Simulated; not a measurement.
Reaction (substitution at a C–N bond): `O=CNCF` + `[NH2][GeH3]` → `O=C[NH][GeH3]` + `NCF`

Isolated molecules relaxed with PBE0-D4/def2-TZVP; ΔE leaves out vibrations. CCSD(T)/CBS adds triple-zeta CCSD(T) − MP2 to the extrapolated MP2 energy (def2 sets, frozen cores). DFT in def2-TZVPP. For Ge outer-core shells are correlated without core-valence functions, which leaves a few kJ/mol of doubt a bond. Scalar relativity is left out up to krypton. Each species was taken in one conformer, which may not be the lowest.

| level | ΔE (kJ/mol) |
| --- | --- |
| ωB97X-V | -23.9 |
| CAM-B3LYP | -23.4 |

(1) What does CCSD(T)/CBS give? (An estimate is asked.)

Largest T1 diagnostic among the species: 0.015.

Answers

(1) Computed: -24.4 kJ/mol. The listed levels differ from it by 0.5, 1.0 kJ/mol.

Leaving LDA and LC-ωPBE aside and taking each functional with its dispersion term where it has one, the values, not all of them listed here, spread over 2.7 kJ/mol, from BLYP-D4 to HSE06-D4.

CCSD(T)/CBS has its own doubt, a few kJ/mol and more with outer-core shells, so smaller differences from it don't rank the levels.

Wall times of runs on species here (7 to 9 atoms): BLYP-D4/def2-TZVPP single point (4 runs), 0.85 to 2.9 s each; PBE0-D4/def2-TZVP vibrational analysis (4 runs), 32 s to 2.8 min each. They ran on 2 to 4 threads of AMD EPYC 7B13 or Arm Neoverse V2 (where recorded). Some hosts were shared with other jobs. The program was a development build.
